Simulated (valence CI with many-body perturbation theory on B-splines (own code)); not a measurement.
**E1 line list for Fl108+**

Level of theory: relativistic CI+MBPT: four valence electrons over a frozen Dirac-Fock core [He], radial functions for each j: 11 s, 11 p, 10 d, 8 f, 5 g, 2 h, with the one-electron correlation potential Σ1, the two-electron term Σ2, the three-electron term Σ3, Breit, model QED; selected CI, second order for the rest, scaled by the run's own slope (own B-spline code, finite nucleus).

No measured spectrum was set against this ion. As an estimate, large intervals hold to a few tenths of a per cent, small ones and those within an open d or f shell to about a per cent. Among the levels kept, up to 1900 cm⁻¹ of a level comes from second order outside the variational space, and about a tenth of that is noise between levels of different J, which matters for small intervals. The start configuration was taken from a lighter ion of the sequence.

Lines 51 to 100 of 580 in falling wavelength, among levels below 3359.7 Ry, chosen from the strongest by gf and those to the six lowest levels. Wavelengths and rates use the calculated energies. Electric multipoles are in the length gauge, E1 and E2 with the static RPA response of the core. Weak lines are less certain than strong ones. Lines between different terms over intervals too small for the method are left out, as are lines whose strength nearly cancels. The highest levels of a list are the least certain.

Levels are named by their leading jj configuration (3d3/2^4 stands for four electrons in 3d with j = 3/2), which in mixed levels can hold well under half, so a name can repeat and another be missing. Letters in brackets count levels of one name in rising energy.

| λ vac (Å) | Upper | Lower | A (s⁻¹) | log gf | Branch % |
| --- | --- | --- | --- | --- | --- |
| 60.70 | (2s 2p1/2 2p3/2 3p1/2) J=2 [b] | (2s 2p1/2 2p3/2 3s) J=2 [b] | 3.09e+09 | -2.07 | 0.0 |
| 54.13 | (2s 2p1/2 2p3/2 3p1/2) J=1 [c] | (2s 2p1/2 2p3/2 3s) J=1 [c] | 3.81e+09 | -2.30 | 0.0 |
| 53.35 | (2s 2p1/2 2p3/2 3p1/2) J=1 [c] | (2s 2p1/2 2p3/2 3s) J=2 [c] | 9.08e+09 | -1.93 | 0.0 |
| 53.32 | (2s 2p1/2 2p3/2 3p1/2) J=2 [b] | (2s 2p1/2 2p3/2 3s) J=1 [a] | 5.41e+09 | -1.94 | 0.0 |
| 51.40 | (2s 2p1/2 2p3/2 3p1/2) J=2 [c] | (2s 2p1/2 2p3/2 3s) J=2 [b] | 5.28e+09 | -1.98 | 0.0 |
| 51.33 | (2s 2p1/2 2p3/2 3p1/2) J=1 [b] | (2s 2p1/2 2p3/2 3s) J=2 [b] | 1.36e+09 | -2.79 | 0.0 |
| 51.26 | (2s 2p1/2 2p3/2 3p1/2) J=1 [c] | (2s 2p1/2^2 4d5/2) J=2 | 1.06e+10 | -1.90 | 0.0 |
| 48.85 | (2s 2p1/2 2p3/2 3p1/2) J=3 | (2s 2p1/2^2 4d3/2) J=2 | 8.96e+08 | -2.65 | 0.0 |
| 48.10 | (2s 2p1/2 2p3/2 3p1/2) J=1 [c] | (2s 2p1/2 2p3/2 3s) J=0 | 6.57e+09 | -2.16 | 0.0 |
| 47.47 | (2s^2 2p1/2 3p1/2) J=0 | (2s^2 2p1/2 3s) J=1 | 5.47e+10 | -1.73 | 0.1 |
| 47.40 | (2s 2p1/2 2p3/2 3p1/2) J=1 [a] | (2s^2 2p3/2 3p1/2) J=1 | 2.06e+09 | -2.68 | 0.0 |
| 47.08 | (2s 2p1/2 2p3/2 3p1/2) J=1 [a] | (2s^2 2p3/2 3p1/2) J=2 | 1.75e+09 | -2.76 | 0.0 |
| 47.05 | (2s 2p1/2 2p3/2 3p1/2) J=1 [c] | (2s 2p1/2 2p3/2 3s) J=1 [b] | 1.39e+10 | -1.86 | 0.0 |
| 46.29 | (2s 2p1/2 2p3/2 3p1/2) J=2 [a] | (2s^2 2p3/2 3p1/2) J=1 | 3.90e+09 | -2.20 | 0.0 |
| 46.03 | (2s 2p1/2 2p3/2 3p1/2) J=2 [b] | (2s 2p1/2 2p3/2 3s) J=3 | 3.11e+10 | -1.31 | 0.0 |
| 45.95 | (2s 2p1/2 2p3/2 3p1/2) J=1 [b] | (2s 2p1/2 2p3/2 3s) J=1 [a] | 2.36e+09 | -2.65 | 0.0 |
| 43.43 | (2s 2p1/2 2p3/2 3p1/2) J=3 | (2s^2 2p3/2 3p1/2) J=2 | 6.00e+09 | -1.93 | 0.0 |
| 41.70 | (2s 2p1/2 2p3/2 3s) J=2 [a] | (2s^2 2p3/2 3s) J=2 | 2.72e+09 | -2.45 | 0.0 |
| 41.66 | (2s 2p1/2 2p3/2 3p1/2) J=2 [b] | (2s 2p1/2 2p3/2 3s) J=2 [a] | 6.14e+09 | -2.10 | 0.0 |
| 40.47 | (2s 2p1/2 2p3/2 3p1/2) J=2 [c] | (2s 2p1/2 2p3/2 3s) J=3 | 5.01e+09 | -2.21 | 0.0 |
| 38.32 | (2s^2 2p1/2 4f5/2) J=2 | (2s^2 2p1/2 4d3/2) J=1 | 2.62e+11 | -0.54 | 0.0 |
| 38.09 | (2s^2 2p3/2 3s) J=2 | (2s^2 2p1/2 4p3/2) J=1 | 8.67e+09 | -2.03 | 0.0 |
| 38.08 | (2s 2p1/2 2p3/2 3s) J=3 | (2s^2 2p3/2 3s) J=2 | 3.44e+09 | -2.28 | 0.0 |
| 37.97 | (2s 2p1/2^2 4f5/2) J=3 | (2s 2p1/2^2 4d3/2) J=2 | 2.99e+11 | -0.34 | 0.0 |
| 37.74 | (2s 2p1/2^2 4f5/2) J=2 | (2s 2p1/2^2 4d3/2) J=2 | 3.11e+10 | -1.48 | 0.0 |
| 37.73 | (2s 2p1/2^2 4f5/2) J=2 | (2s 2p1/2^2 4d3/2) J=1 | 2.75e+11 | -0.53 | 0.0 |
| 37.18 | (2s^2 2p1/2 4f5/2) J=3 | (2s^2 2p1/2 4d3/2) J=2 | 3.21e+11 | -0.33 | 0.0 |
| 37.05 | (2s^2 2p1/2 4f5/2) J=2 | (2s^2 2p1/2 4d3/2) J=2 | 3.16e+10 | -1.49 | 0.0 |
| 37.05 | (2s 2p1/2 2p3/2 3p1/2) J=2 [c] | (2s 2p1/2 2p3/2 3s) J=2 [a] | 1.71e+09 | -2.75 | 0.0 |
| 34.95 | (2s 2p1/2^2 4d5/2) J=3 | (2s 2p1/2^2 4p3/2) J=2 | 6.49e+11 | -0.08 | 0.0 |
| 34.73 | (2s 2p1/2^2 4d5/2) J=2 | (2s 2p1/2^2 4p3/2) J=1 | 3.76e+11 | -0.47 | 0.0 |
| 34.66 | (2s 2p1/2 2p3/2^2) J=2 [a] | (2s^2 2p3/2^2) J=2 | 2.57e+09 | -2.64 | 0.0 |
| 34.44 | (2s^2 2p1/2 4d5/2) J=3 | (2s^2 2p1/2 4p3/2) J=2 | 6.71e+11 | -0.08 | 0.0 |
| 34.41 | (2s^2 2p1/2 4d5/2) J=2 | (2s^2 2p1/2 4p3/2) J=2 | 6.45e+10 | -1.24 | 0.0 |
| 34.34 | (2s 2p1/2^2 4d5/2) J=2 | (2s 2p1/2^2 4p3/2) J=2 | 4.08e+10 | -1.44 | 0.0 |
| 34.28 | (2s^2 2p1/2 4d5/2) J=2 | (2s^2 2p1/2 4p3/2) J=1 | 5.92e+11 | -0.28 | 0.0 |
| 34.21 | (2s 2p1/2 2p3/2 3s) J=1 [a] | (2s^2 2p3/2 3s) J=2 | 3.39e+09 | -2.75 | 0.0 |
| 33.83 | (2s 2p1/2 2p3/2 3s) J=2 [c] | (2s 2p1/2^2 4p3/2) J=1 | 2.36e+11 | -0.69 | 0.0 |
| 33.46 | (2s 2p1/2 2p3/2 3s) J=2 [c] | (2s 2p1/2^2 4p3/2) J=2 | 2.48e+10 | -1.68 | 0.0 |
| 33.40 | (2s 2p1/2 2p3/2 3s) J=2 [b] | (2s^2 2p3/2 3s) J=1 | 3.47e+09 | -2.54 | 0.0 |
| 32.82 | (2s 2p1/2 2p3/2 3p1/2) J=1 [c] | (2s 2p1/2 2p3/2 3s) J=2 [b] | 8.74e+09 | -2.37 | 0.0 |
| 31.85 | (2s 2p1/2^2 3p1/2) J=1 | (2s^2 2p1/2 3p1/2) J=0 | 1.14e+10 | -2.28 | 0.0 |
| 31.75 | (2s 2p1/2 2p3/2^2) J=3 | (2s^2 2p3/2^2) J=2 | 1.05e+10 | -1.95 | 0.0 |
| 29.91 | (2s 2p1/2 2p3/2 3p1/2) J=2 [b] | (2s^2 2p3/2 3p1/2) J=1 | 4.54e+09 | -2.52 | 0.0 |
| 28.90 | (2p1/2 2p3/2^3) J=1 | (2s 2p3/2^3) J=1 | 4.52e+09 | -2.77 | 0.0 |
| 28.42 | (2p1/2 2p3/2^3) J=2 | (2s 2p3/2^3) J=1 | 1.42e+10 | -2.07 | 0.0 |
| 27.44 | (2s 2p1/2 2p3/2 3p1/2) J=1 [b] | (2s^2 2p3/2 3p1/2) J=1 | 1.03e+10 | -2.46 | 0.0 |
| 27.36 | (2s 2p1/2 2p3/2 3p1/2) J=2 [c] | (2s^2 2p3/2 3p1/2) J=2 | 1.68e+10 | -2.03 | 0.0 |
| 27.33 | (2s 2p1/2 2p3/2 3p1/2) J=1 [b] | (2s^2 2p3/2 3p1/2) J=2 | 6.85e+09 | -2.64 | 0.0 |
| 27.28 | (2s 2p1/2 2p3/2 3p1/2) J=0 | (2s^2 2p3/2 3p1/2) J=1 | 1.85e+10 | -2.69 | 0.0 |

Task: How does gf follow from A for the line at 51.26 Å?

Result: gf = 1.4992 × (2J+1)_upper × A / σ², with σ = 1950716 cm⁻¹ and 2J+1 = 3: gf = 0.0126.

The calculation behind this needed 1.7 min (wall time) on one thread of Arm Neoverse V2. The host was shared, so the time is rough.
